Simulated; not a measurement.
Reactions of F2Ge, SMILES `[F][Ge][F]`.

Computed with an electronic-structure code on PBE0-D4/def2-TZVP structures; ΔE is electronic, products minus reactants. CBS: MP2 limit from def2 TZ/QZ plus the TZ coupled-cluster correction, frozen cores. This one scheme is used for every species, atoms too. DFT in def2-TZVPP. Open shells (•) are unrestricted, without spin–orbit coupling. Spin–orbit coupling would lower the free atoms: a little for F; clearly for Ge. For Br, Ge outer-core shells are correlated without core-valence functions, so the limit isn't a true one: a few kJ/mol of doubt a bond, and 10 to 20 or more in all where bonds break to atoms. Scalar relativity is left out up to krypton. Each species was taken in one conformer, which may not be the lowest.

| reaction | RPA@PBE/def2-TZVPP (eV) | MP2/CBS(def2) (eV) | CCSD(T)/CBS(def2) (eV) |
| --- | --- | --- | --- |
| `[F][Ge][F]` + HBr → `[F][Ge][Br]` + H–F | 0.00 | -0.15 | -0.11 |
| `[F][Ge][F]` → 2 F• + Ge• | 9.89 | 11.91 | 11.28 |
| `[F][Ge][F]` + `Cl[C]1=[CH][AlH]1` → `[F][Ge][Cl]` + `F[C]1=[CH][AlH]1` | 0.24 | 0.37 | 0.27 |
| `[F][Ge][F]` + H₂S → `[F][Ge][SH]` + H–F | 0.32 | 0.21 | 0.24 |
| `[F][Ge][F]` + `CS[Si]O[SiH3]` → `C[S][Ge][F]` + `F[Si]O[SiH3]` | -0.64 | -0.63 | -0.65 |
| `[F][Ge][F]` + `CC(O)O` → `[CH3][Ge][F]` + `OC(O)F` | 1.49 | 1.63 | 1.55 |
| `[F][Ge][F]` + CH₃SH → `C[S][Ge][F]` + H–F | 0.30 | 0.18 | 0.22 |
| `[F][Ge][F]` + H₂ → `[F][GeH]` + H–F | 1.29 | 1.44 | 1.35 |
| `[F][Ge][F]` + `[OH][Ge][Cl]` → `[OH][Ge][F]` + `[F][Ge][Cl]` | 0.05 | 0.06 | 0.05 |
| `[F][Ge][F]` + `O[Si]1(Cl)CO1` → `[F][Ge][Cl]` + `O[Si]1(F)CO1` | -0.46 | -0.45 | -0.48 |

Largest T1 diagnostic: 0.015, for `[F][Ge][F]`.

Wall-clock times of runs on species here (2 to 11 atoms): PBE0-D4/def2-TZVPP single point (22 runs), 0.05 to 3.4 s each; CCSD(T)/def2-TZVPP single point (22 runs), 0.1 s to 2.1 min each; PBE0-D4/def2-TZVP relaxation (22 runs), 0.15 to 84 s each; PBE0-D4/def2-TZVP vibrational analysis (22 runs), 0.15 s to 2.4 min each. They ran on 2 to 4 threads of various AMD EPYC, Arm Neoverse and Intel Xeon processors (where recorded). Some hosts were shared, so the times are rough. The program was a development build.
